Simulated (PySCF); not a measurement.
A series of related molecules.

All values: PBE0/pcSseg-1 (PySCF) at GFN2-xTB geometries, gas phase, one conformer each.

Problem. Rank by the highest IAO charge on any atom, highest value first.
A. `CC(C(CF)=S)([SiH3])C`
B. `C#C[C@](C)([SiH3])C(=S)CF`
C. `C=C(C)[C@@](C)([SiH3])C(=S)CF`

Solution. B (+0.640 e), A (+0.612 e), C (+0.596 e).

Problem. Rank by LUMO energy, highest first.
A. `C[C@]([SiH3])(CF)C(=S)CF`
B. `CC[C@@](C)([SiH3])C(=S)CF`
C. `C[C@]([SiH3])(S[SiH3])C(=S)CF`

Solution. B (-2.19 eV), A (-2.41 eV), C (-2.57 eV).

Problem. Rank by the lowest IAO charge on any atom, highest value first.
A. `C[C@](C#CC)(C(CF)=S)[SiH3]`
B. `C[C@]([SiH3])(CF)C(=S)CF`
C. `C(C([C@@](C)(SC)[SiH3])=S)F`

Solution. B (-0.417 e), A (-0.435 e), C (-0.506 e).

All values together:

| SMILES | formula | μ (D) | HOMO (eV) | LUMO (eV) | lowest IAO charge (e) | highest IAO charge (e) | lowest Hirshfeld charge (e) | highest Hirshfeld charge (e) |
| --- | --- | --- | --- | --- | --- | --- | --- | --- |
| CC(C)([SiH3])C(=S)CF | C5H11FSSi | 1.90 | -6.45 | -2.24 | -0.421 (C) | +0.612 (Si) | -0.126 (C) | +0.319 (Si) |
| C=C(C)[C@@](C)([SiH3])C(=S)CF | C7H13FSSi | 1.74 | -6.50 | -2.19 | -0.423 (C) | +0.596 (Si) | -0.125 (C) | +0.314 (Si) |
| C[C@]([SiH3])(C(=S)CF)C(F)F | C5H9F3SSi | 1.17 | -6.82 | -2.59 | -0.419 (C) | +0.615 (Si) | -0.134 (C) | +0.319 (Si) |
| C[C@]([SiH3])(C(=S)CF)C1CC1 | C7H13FSSi | 2.04 | -6.41 | -2.20 | -0.414 (C) | +0.614 (Si) | -0.126 (C) | +0.318 (Si) |
| CC[C@@](C)([SiH3])C(=S)CF | C6H13FSSi | 1.97 | -6.43 | -2.19 | -0.416 (C) | +0.612 (Si) | -0.127 (C) | +0.317 (Si) |
| C#C[C@](C)([SiH3])C(=S)CF | C6H9FSSi | 1.26 | -6.63 | -2.39 | -0.403 (C) | +0.640 (Si) | -0.119 (C) | +0.330 (Si) |
| CS[C@@](C)([SiH3])C(=S)CF | C5H11FS2Si | 1.30 | -6.55 | -2.49 | -0.506 (C) | +0.624 (Si) | -0.136 (C) | +0.299 (Si) |
| CC#C[C@](C)([SiH3])C(=S)CF | C7H11FSSi | 2.24 | -6.47 | -2.25 | -0.435 (C) | +0.638 (Si) | -0.120 (C) | +0.325 (Si) |
| C[C@]([SiH3])(CF)C(=S)CF | C5H10F2SSi | 1.95 | -6.63 | -2.41 | -0.417 (C) | +0.609 (Si) | -0.129 (C) | +0.324 (Si) |
| C[C@]([SiH3])(S[SiH3])C(=S)CF | C4H11FS2Si2 | 1.13 | -6.65 | -2.57 | -0.408 (C) | +0.629 (Si) | -0.134 (C) | +0.301 (Si) |
| C=CC[C@](C)([SiH3])C(=S)CF | C7H13FSSi | 1.79 | -6.43 | -2.18 | -0.413 (C) | +0.612 (Si) | -0.127 (C) | +0.319 (Si) |
| C=C[C@@](C)([SiH3])C(=S)CF | C6H11FSSi | 1.64 | -6.47 | -2.28 | -0.416 (C) | +0.625 (Si) | -0.126 (C) | +0.322 (Si) |

Conformers: `[CH3:1][C:2]([CH3:3])([SiH3:4])[C:5](=[S:6])[CH2:7][F:8]` with C1–C2–C5–S6 -23°, C2–C5–C7–F8 39°; `[CH2:1]=[C:2]([CH3:3])[C@@:4]([CH3:5])([SiH3:6])[C:7](=[S:8])[CH2:9][F:10]` with C1–C2–C4–C5 80°, C2–C4–C7–S8 137°, C4–C7–C9–F10 -9°; `[CH3:1][C@:2]([SiH3:3])([C:4](=[S:5])[CH2:6][F:7])[CH:8]([F:9])[F:10]` with C1–C2–C4–S5 23°, C2–C4–C6–F7 -36°, C1–C2–C8–F9 -57°; `[CH3:1][C@:2]([SiH3:3])([C:4](=[S:5])[CH2:6][F:7])[CH:8]1[CH2:9][CH2:10]1` with C1–C2–C4–S5 20°, C2–C4–C6–F7 -40°, C1–C2–C8–C9 56°; `[CH3:1][CH2:2][C@@:3]([CH3:4])([SiH3:5])[C:6](=[S:7])[CH2:8][F:9]` with C1–C2–C3–C4 59°, C2–C3–C6–S7 142°, C3–C6–C8–F9 -35°; `[CH:1]#[C:2][C@:3]([CH3:4])([SiH3:5])[C:6](=[S:7])[CH2:8][F:9]` with C2–C3–C6–S7 -151°, C3–C6–C8–F9 36°; `[CH3:1][S:2][C@@:3]([CH3:4])([SiH3:5])[C:6](=[S:7])[CH2:8][F:9]` with C1–S2–C3–C4 59°, S2–C3–C6–S7 129°, C3–C6–C8–F9 -42°; `[CH3:1][C:2]#[C:3][C@:4]([CH3:5])([SiH3:6])[C:7](=[S:8])[CH2:9][F:10]` with C3–C4–C7–S8 -151°, C4–C7–C9–F10 37°; `[CH3:1][C@:2]([SiH3:3])([CH2:4][F:5])[C:6](=[S:7])[CH2:8][F:9]` with C1–C2–C4–F5 -68°, C1–C2–C6–S7 -25°, C2–C6–C8–F9 41°; `[CH3:1][C@:2]([SiH3:3])([S:4][SiH3:5])[C:6](=[S:7])[CH2:8][F:9]` with C1–C2–S4–Si5 -59°, C1–C2–C6–S7 -8°, C2–C6–C8–F9 43°; `[CH2:1]=[CH:2][CH2:3][C@:4]([CH3:5])([SiH3:6])[C:7](=[S:8])[CH2:9][F:10]` with C1–C2–C3–C4 -123°, C2–C3–C4–C5 -69°, C3–C4–C7–S8 -143°, C4–C7–C9–F10 33°; `[CH2:1]=[CH:2][C@@:3]([CH3:4])([SiH3:5])[C:6](=[S:7])[CH2:8][F:9]` with C1–C2–C3–C4 -2°, C2–C3–C6–S7 149°, C3–C6–C8–F9 -41°.

Timing: 12 timed runs behind this (PBE0/pcSseg-1 NMR shielding; inputs of 18 to 23 atoms) took 47 s to 1.8 min of wall time each (median 72 s), on one thread of Arm Neoverse N1 or Arm Neoverse V1. The hosts were shared with other jobs.
